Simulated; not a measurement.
Species: Cu. Configuration: [Ar] 3d10 4s1.

Method: scalar-relativistic Kohn-Sham, PBE, spin-unpolarised, spherical densities, finite nucleus; Fermi nuclear charge, rms radius 3.8823 fm; computed with a radial shooting solver on a logarithmic mesh with Libxc functionals.

Energy parts (hartree):
| part | energy |
|---|---|
| total | -1654.84183 |
| kinetic | 1679.44268 |
| electron-nucleus | -3984.62586 |
| Hartree | 717.87478 |
| exchange-correlation | -67.53343 |

Orbitals (lengths in bohr, moments of r in powers of bohr; r(max) is where P^2 peaks; r(90%) holds 90 % of the orbital's charge):
\begin{tabular}{lrrrrrr}
orbital & occ. & eigenvalue (hartree) & <1/r> & r(90%) & r(max) & <r> \\ \hline
1s & 2 & -325.2714 & 29.16 & 0.0931 & 0.03411 & 0.05213 \\
2s & 2 & -39.04494 & 6.328 & 0.364 & 0.1966 & 0.2352 \\
2p & 6 & -33.69832 & 6.210 & 0.338 & 0.1582 & 0.2064 \\
3s & 2 & -4.21526 & 1.997 & 1.07 & 0.6133 & 0.7119 \\
3p & 6 & -2.65125 & 1.842 & 1.16 & 0.6195 & 0.7494 \\
3d & 10 & -0.18518 & 1.368 & 1.91 & 0.6028 & 1.047 \\
4s & 1 & -0.16942 & 0.4447 & 4.60 & 2.271 & 2.936 \\
\end{tabular}

The highest occupied level is 4s at -4.610 eV. The electron density at the nucleus is 2.241e+04 e/bohr^3 (large components only). The density falls to 0.001 e/bohr^3 at r = 4.10 bohr. Summed over all electrons, <r^2> = 31.59 bohr^2, which gives a Langevin (diamagnetic) susceptibility term of -25 x 10^-6 cm^3/mol.

The calculation behind this took 0.08 s on one thread (processor not recorded).
